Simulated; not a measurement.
Isoelectronic series with 41 electrons, all held in the configuration [Kr] 4d5, which need not be the ground one along the series. All-electron calculation, Dirac Kohn-Sham, PBE, spin-unpolarised, spherical densities, finite nucleus; open shells are shared between the two j in proportion to 2j + 1; Fermi nuclear charge, rms radius of each element as measured or else 0.836 A^(1/3) + 0.57 fm. Program: a radial shooting solver on a logarithmic mesh with Libxc functionals. Total energies (hartree) and orbital eigenvalues (eV) (* marks an orbital that is empty in some or all of the ions):

| ion | E (hartree) | 5p3/2* | 5p1/2* | 5s1/2* | 4d5/2 | 4d3/2 | 4p3/2 |
|---|---|---|---|---|---|---|---|
| Th49+ | -24830.4712 | -1739.520 | -1849.645 | -1919.034 | -2707.271 | -2760.343 | -2985.169 |
| Cf57+ | -30561.5668 | -2291.874 | -2472.670 | -2555.561 | -3548.034 | -3630.456 | -3889.254 |
| Sg65+ | -37188.1762 | -2922.412 | -3210.371 | -3307.117 | -4500.605 | -4623.359 | -4917.308 |
| Fl73+ | -44907.4600 | -3633.043 | -4083.306 | -4192.248 | -5565.516 | -5742.239 | -6072.638 |

Run times: 4 timed runs behind this took 0.08 to 0.09 s of wall time each, on one thread (processor not recorded).
